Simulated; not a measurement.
`C[CH2][Ga]([Cl])[Cl]` + `[CH3][AlH][N]=C=O` → `O=C=[N][Ga]([Cl])[Cl]` + `C[CH2][AlH][CH3]`  (redistribution)

Program: an electronic-structure code. Geometries: PBE0-D4/def2-TZVP. ΔE: electronic, gas phase. CCSD(T)/CBS is the MP2 limit (def2-TZVPP, def2-QZVPP) plus CCSD(T) − MP2 in def2-TZVPP, frozen cores. DFT in def2-TZVPP. For Ga outer-core shells are correlated without core-valence functions, which leaves a few kJ/mol of doubt a bond. Scalar relativity is left out up to krypton. One conformer a species, not always the lowest.

`C[CH2][Ga]([Cl])[Cl]`:

```xyz
10

C     0.565   -0.469   -1.158
C     0.260   -0.578    0.329
Ga   -0.795    0.904    1.049
Cl   -1.460    2.539   -0.164
Cl   -1.387    1.045    3.100
H    -0.347   -0.438   -1.759
H     1.155   -1.325   -1.498
H     1.131    0.435   -1.391
H     1.174   -0.622    0.928
H    -0.296   -1.491    0.563
```

`[CH3][AlH][N]=C=O`:

```xyz
9

C     0.233   -1.036    1.306
Al    0.810   -0.020   -0.240
N    -0.410    0.929   -1.116
C    -1.215    1.575   -1.718
O    -2.004    2.205   -2.305
H     1.025   -1.669    1.711
H    -0.099   -0.365    2.105
H    -0.622   -1.673    1.060
H     2.283    0.054   -0.802
```

`O=C=[N][Ga]([Cl])[Cl]`:

```xyz
6

O    -0.471    2.032   -1.970
C    -0.044    1.178   -1.308
N     0.466    0.293   -0.670
Ga    0.134   -0.759    0.766
Cl    1.585   -2.176    1.331
Cl   -1.669   -0.568    1.852
```

`C[CH2][AlH][CH3]`:

Z-matrix (Å, degrees):
```
C
C 1 1.528
H 1 1.094 2 111.7
H 1 1.094 2 111.7 3 119.3
H 1 1.094 2 112.4 3 -120.4
Al 2 1.962 1 116.9 3 -59.7
H 2 1.099 1 110.3 3 63.3
H 2 1.099 1 110.3 3 177.4
C 6 1.955 2 122.5 1 -0.1
H 6 1.596 2 118.5 1 179.9
H 9 1.096 6 110.7 2 -120.6
H 9 1.096 6 110.8 2 122.2
H 9 1.093 6 113.4 2 0.7
```

```csv
species,RPA@PBE/def2-TZVPP energy (Eh)
`C[CH2][Ga]([Cl])[Cl]`,-2922.55135
`[CH3][AlH][N]=C=O`,-450.70845
`O=C=[N][Ga]([Cl])[Cl]`,-3011.36239
`C[CH2][AlH][CH3]`,-361.86243
```

Question: Work out ΔE.

Answer: ΔE = (-3011.36239) + (-361.86243) − (-2922.55135) − (-450.70845) = 0.03498 Eh = +0.95 eV. CCSD(T)/CBS gives +1.05 eV.

Question: What do rigid-rotor, harmonic-oscillator terms from PBE0-D4/def2-TZVP frequencies (298.15 K, 1 bar) make of the CCSD(T)/CBS value? (Estimate.)

Answer: the program gave: ΔZPE = -0.03 eV, ΔH = +1.02 eV, ΔS = -11 J/(mol·K), ΔG = +1.05 eV. Modes under 50 cm⁻¹ make the entropy rough.

Largest T1 diagnostic among the species: 0.015.

From BLYP to BHLYP (50 % exact exchange), in def2-TZVPP and without D4, ΔE moves by −0.03 eV. At CCSD(T), def2-SVP lies −0.13 eV from the extrapolated value and def2-TZVPP −0.07 eV.

Wall-clock times of runs on species here (6 to 13 atoms): PBE0-D4/def2-TZVPP single point (4 runs), 1.9 to 5.5 s each; CCSD(T)/def2-SVP single point (4 runs), 2.3 to 10 s each; MP2/def2-QZVPP single point (4 runs), 13 to 33 s each; PBE0-D4/def2-TZVP relaxation (4 runs), 14 to 71 s each; CCSD(T)/def2-TZVPP single point (4 runs), 38 s to 5.1 min each; PBE0-D4/def2-TZVP vibrational analysis (4 runs), 87 s to 3.9 min each. They ran on 2 to 4 threads of various Arm Neoverse and Intel Xeon processors (where recorded). Some hosts were shared, and the program was a development build.
